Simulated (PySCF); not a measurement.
# Checking a proposed structure

A compound C$_{7}$H$_{13}$P gives the data below (simulated from a calculation) and was assigned the structure `CC1=C(C)P1C(C)C`.

13C{1H} NMR (computed): δ 149.7 (CH), 145.3 (CH), 141.8 (CH2), 140.3 (CH), 21.7 (CH3), 20.7 (CH3), 0.8 (CH2).

1H NMR (300 MHz, computed): δ 7.67 (m, 1H), 6.55 (m, 1H), 6.47 (m, 1H), 6.47 (m, 1H), 6.03 (m, 1H), 1.97 (d, 3H), 1.41 (m, 3H), 0.03 (m, 2H).

Calculated, not measured (PySCF): GFN2-xTB geometry, NMR shieldings at PBE0/pcSseg-1/GIAO. One computed conformer, fast rotation and ring inversion assumed for equivalent nuclei, no solvent, non-relativistic.

References, each an isolated molecule treated in the same way: TMS for 1H and 13C.

(1) Compare with the shifts computed for the proposed structure, pairing carbons in order of shift.

(2) Which isomer fits?

Results:

(1) Atom-mapped SMILES (the numbers label the heavy atoms): `[CH3:1][C:2]1=[C:3]([CH3:4])[P:5]1[CH:6]([CH3:7])[CH3:8]`. Each H is labelled by its parent atom.

```
atom  computed for proposal  given list  difference
  C2                  133.2       149.7       -16.5
  C3                  133.2       145.3       -12.1
  C6                   48.2       141.8       -93.6
  C7                   23.0       140.3      -117.3
  C8                   23.0        21.7        +1.3
  C1                   15.5        20.7        -5.2
  C4                   15.5         0.8       +14.7
```

The rms difference is 57.5 ppm and the largest -117.3 ppm at C7 (methyl carbon). The proposal also would give 4 carbon signals, not 7. The carbon types in order of shift don't match either: C, C, CH, CH3, CH3, CH3, CH3 for the proposal against CH, CH, CH2, CH, CH3, CH3, CH2 in the data. The proposal doesn't fit.

(2) SMILES C=C[P@@](=C)(C)/C=C\C.

1. δC 149.7, 145.3, 140.3: alkene CH; as expected for a trigonal carbon in a double bond.
2. δC 141.8: terminal =CH2 carbon; as expected for a trigonal carbon in a double bond.
3. δH 7.67, 6.47: hydrogen on a terminal =CH2 carbon; attached to an sp2 carbon and in the plane of the double bond.
4. δH 6.55, 6.47, 6.03: hydrogen on an alkene CH; attached to an sp2 carbon and in the plane of the double bond.

Other isomers checked: C#C[P@@](=C)(C)C(C)C (rms 65.7 ppm).

The data come from this structure; uniqueness wasn't tested.

Splittings by 31P in the carbon and heteronuclear signals aren't shown, as no couplings were computed. Shifts are as computed. Against solution values, carbons near 30 ppm lie about +3 ppm off and those near 130 ppm about +5 ppm. Of 1211 compounds with measured shifts, 218 miss one by over three times the rms of a fit or turn the order of signals round; such compounds aren't used in these exercises. No couplings were computed; multiplicities are counted from neighbouring protons, with m where these are inequivalent, close in shift, in a saturated or five-membered ring or joined by F or P, and br s for small geminal =CH2 splittings.

Timing: 3 timed runs behind this (PBE0/pcSseg-1 NMR shielding; inputs of 21 atoms) took 43 s to 1.9 min of wall time each, on one thread of Arm Neoverse V1 (where recorded). Some hosts were shared with other jobs, which can slow a run.
